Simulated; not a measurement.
A set of 12 reactions (isomerisation), with CCSD(T)/CBS values in kJ/mol:

| reaction | ΔE |
| --- | --- |
| `C=C1CCC1` → `CC=C=CC` | 15.5 |
| `N=[C](O)[AlH2]` → `N=C[O][AlH2]` | -125.1 |
| `[SiH3]C1[SiH2]S1` → `[SiH3][SiH]1CS1` | 3.5 |
| `[F][Zn][CH2]BCl` → `B[CH](Cl)[Zn][F]` | 172.7 |
| `CC(C)(C)C(C)(C)C` → `CCCCC(C)CC` | 8.1 |
| `[SiH3][CH2][GaH2]` → `C[SiH2][GaH2]` | -7.4 |
| `CCC(=N)[SiH3]` → `C=NC[SiH2]C` | -13.2 |
| `ClC1[SiH2]B[SiH2]1` → `ClC1B[SiH2][SiH2]1` | -29.4 |
| `[CH3][AlH][NH][SiH2]C` → `[CH3][AlH][NH]C[SiH3]` | 156.4 |
| `F[SiH2]C(F)Cl` → `FC(F)([SiH3])Cl` | 185.4 |
| `C/N=C(\N)O` → `N=COCN` | 77.6 |
| `S[SiH]1C=C1` → `C#CS[SiH3]` | 49.3 |

Computed with an electronic-structure code on PBE0-D4/def2-TZVP structures; ΔE is electronic, products minus reactants. CCSD(T)/CBS is the MP2 limit (def2-TZVPP, def2-QZVPP) plus CCSD(T) − MP2 in def2-TZVPP, frozen cores. DFT in def2-TZVPP. B3LYP here is the variant with VWN-RPA as its local correlation; programs differ in this. For Ga outer-core shells are correlated without core-valence functions, which leaves a few kJ/mol of doubt a bond. Scalar relativity is left out up to krypton. Each species was taken in one conformer, which may not be the lowest. Close contacts that the SMILES don't draw, and that count in the energies: H···B 1.36 Å in `ClC1[SiH2]B[SiH2]1`.

(1) Give the mean, mean absolute and largest difference (level minus CCSD(T)/CBS, kJ/mol) for: r2SCAN-D4, PBE0-D4, B3LYP-D4, ωB97X-V, ωB97M-V, r2SCAN, PBE0, HF/def2-TZVPP, MP2/def2-TZVPP, CCSD/def2-TZVPP, CCSD(T)/def2-TZVPP, SCS-MP2/def2-QZVPP, HF/CBS(def2), MP2/CBS(def2). (An estimate is asked.)

The largest T1 diagnostic in the set is 0.015, for `B[CH](Cl)[Zn][F]` (customary mark 0.02).

CCSD(T)/CBS is a level of theory with its own doubt, and the functionals carry their triple-zeta basis error, so these figures describe this set and don't rank the functionals.

## Answers

(1) The calculation gave: 
| level | mean | mean absolute | largest |
| --- | --- | --- | --- |
| r2SCAN-D4 | -3.1 | 6.1 | -15.3 |
| PBE0-D4 | -2.1 | 8.3 | -16.0 |
| B3LYP-D4 | -6.2 | 6.4 | -15.7 |
| ωB97X-V | -1.2 | 5.3 | -13.4 |
| ωB97M-V | 0.0 | 3.3 | -10.8 |
| r2SCAN | -3.4 | 6.4 | -15.2 |
| PBE0 | -3.5 | 9.1 | -20.4 |
| HF/def2-TZVPP | -6.3 | 10.9 | -38.3 |
| MP2/def2-TZVPP | 3.5 | 5.6 | 9.9 |
| CCSD/def2-TZVPP | -1.1 | 2.4 | 5.9 |
| CCSD(T)/def2-TZVPP | -0.9 | 2.0 | -5.4 |
| SCS-MP2/def2-QZVPP | 0.9 | 3.9 | -11.4 |
| HF/CBS(def2) | -6.1 | 11.1 | -38.7 |
| MP2/CBS(def2) | 4.4 | 5.8 | 8.9 |

Wall times of runs on species here (8 to 26 atoms): PBE0-D4/def2-TZVPP single point (24 runs), 1.5 to 6.5 s each on 2 to 6 threads, plus one NVIDIA H100 GPU for 2 of the runs; B97M-V/def2-TZVPP single point (19 runs), 2.7 to 17 s each on 2 to 6 threads, plus one NVIDIA H100 GPU for 2 of the runs; MP2/def2-QZVPP single point (22 runs), 5 to 56 s each on 2 to 6 threads, plus one NVIDIA H100 GPU for 2 of the runs; PBE0-D4/def2-TZVP vibrational analysis (17 runs), 92 s to 4.3 min each on 2 to 4 threads. They ran on various AMD EPYC, Arm Neoverse and Intel Xeon processors (where recorded). Some hosts and some GPUs were shared, so the times are rough. The program was a development build.
